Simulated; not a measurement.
Program: an electronic-structure code.

input.yaml

```yaml
accuracy: low
crystal:
  lattice:
    - [5.4, 0.0, 0.0]
    - [2.7, 4.676537, 0.0]
    - [0.0, 0.0, 19.4152]
  atoms:
    - { symbol: Ru, position: [-0.16666667, 0.33333334, 0.051506] }
    - { symbol: Ru, position: [0.33333332, 0.33333334, 0.051506] }
    - { symbol: Ru, position: [-0.16666668, 0.83333335, 0.051506] }
    - { symbol: Ru, position: [0.33333331, 0.83333335, 0.051506] }
    - { symbol: Ru, position: [-0.00171608, -0.0097569, 0.15454074] }
    - { symbol: Ru, position: [0.48005594, 0.00042156, 0.15291336] }
    - { symbol: Ru, position: [-0.01075659, 0.51888731, 0.15591237] }
    - { symbol: Ru, position: [0.51382071, 0.48824797, 0.15318728] }
    - { symbol: Ru, position: [-0.13706552, 0.3269461, 0.26784562] }
    - { symbol: Ru, position: [0.32804323, 0.3359848, 0.26771102] }
    - { symbol: Ru, position: [-0.17532442, 0.84896719, 0.2650421] }
    - { symbol: Ru, position: [0.34679318, 0.82409063, 0.26466813] }
    - { symbol: Ru, position: [0.01932724, -0.02569498, 0.37009256] }
    - { symbol: Ru, position: [0.49317245, -0.0166448, 0.3709085] }
    - { symbol: Ru, position: [-0.02964981, 0.4943201, 0.37281754] }
    - { symbol: Ru, position: [0.48475477, 0.50295017, 0.37451635] }
basis:
  ecutwfc: 500.0
kpoints:
  mp_grid: { grid: [2, 2, 1] }
hamiltonian:
  xc: r2scan
scf:
  occupations: { method: fermi_dirac, width: 0.05 }
  lower_state_search: "off"
  max_iter: 63
md:
  timestep: 4.5
  n_steps: 25
  ensemble: langevin
  temperature: 450.0
  initial_velocities: maxwell_boltzmann
  seed: 504495
  constraints: [{ sites: [0, 1, 2, 3] }]
```

Launched with:

```bash
$ dft run input.yaml --threads 4 --pin off --max-ram 10240MiB --backend cpu --events-out ev --progress --plain --runs-dir out
```

Does this input run?

The program refused the input.

```
Error: YAML parse error: error: line 37 column 13: unknown variant `langevin`, expected one of nve, nve_milne, nvt_langevin, nvt_nose_hoover, npt_langevin
  --> <input>:37:13
   |
35 |   timestep: 4.5
36 |   n_steps: 25
37 |   ensemble: langevin
   |             ^ unknown variant `langevin`, expected one of nve, nve_milne, nvt_langevin, nvt_nose_hoover, npt_langevin
38 |   temperature: 450.0
39 |   initial_velocities: maxwell_boltzmann
```

The r2SCAN dynamics run behind this (16 atoms in its input) lasted 0.02 s of wall time on 4 threads of Arm Neoverse V2. The host was shared with other jobs. The program was a development build.
